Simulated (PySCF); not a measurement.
Several species in one continuum solvent.

Computed with PySCF at PBE0/pcSseg-1, non-relativistic, each on one gas-phase PBE0-D3(BJ)/def2-SVP geometry that isn't relaxed in the solvent. The solvent is an IEF-PCM continuum (van der Waals radii × 1.2). The model holds no explicit solvent molecules, cavitation or dispersion. Spin–orbit coupling is left out although an atom past zinc is present.

**Question.** Order them by E(solvent) − E(gas) in acetonitrile (ε = 35.69), most negative first (kJ/mol).
A. `[CH3][GeH2][F]`
B. `[N:1]#[C:2][C@:3]1([CH:4]([F:5])[F:6])[CH2:7][O:8][SiH2:9][CH2:10]1` with C2–C3–C4–F5 -65°, C2–C3–C7–O8 -78°, C3–C7–O8–Si9 -27°, C7–O8–Si9–C10 5°, O8–Si9–C10–C3 18°
C. `[N:1]#[C:2][Si@@H:3]1[CH2:4][C@H:5]([F:6])[O:7][CH2:8][C@@H:9]1[F:10]` with C2–Si3–C4–C5 -75°, Si3–C4–C5–F6 72°, C4–C5–O7–C8 69°, C5–O7–C8–C9 -74°
D. `[N:1]#[C:2][Si@@H:3]1[CH2:4][C@@H:5]([F:6])[O:7][CH2:8][C@H:9]1[F:10]` with C2–Si3–C4–C5 -159°, Si3–C4–C5–F6 -68°, C4–C5–O7–C8 -70°, C5–O7–C8–C9 72°

**Answer.** C (-39.7), D (-35.7), B (-34.1), A (-14.0).

| SMILES | charge | ΔE (kJ/mol) | polarisation term (kJ/mol) | HOMO shift (eV) | dipole gas (D) | dipole solvent (D) | atoms |
| --- | --- | --- | --- | --- | --- | --- | --- |
| N#C[Si@@H]1C[C@H](F)OC[C@@H]1F | 0 | -39.7 | -47.9 | +0.29 | 5.13 | 6.76 | 17 |
| N#C[Si@@H]1C[C@@H](F)OC[C@H]1F | 0 | -35.7 | -41.4 | +0.32 | 3.20 | 4.04 | 17 |
| N#C[C@]1(C(F)F)CO[SiH2]C1 | 0 | -34.1 | -40.4 | +0.20 | 3.60 | 4.74 | 17 |
| [CH3][GeH2][F] | 0 | -14.0 | -15.8 | +0.19 | 2.47 | 2.98 | 8 |

The polarisation term is half the interaction of the solute with the induced surface charges.

Cost: 8 timed runs behind this (PBE0/pcSseg-1 NMR shielding; inputs of 8 to 17 atoms) needed 4.5 to 87 s of wall time each (median 40 s), on one thread of various Arm Neoverse and Intel Xeon processors. The hosts were shared with other jobs.
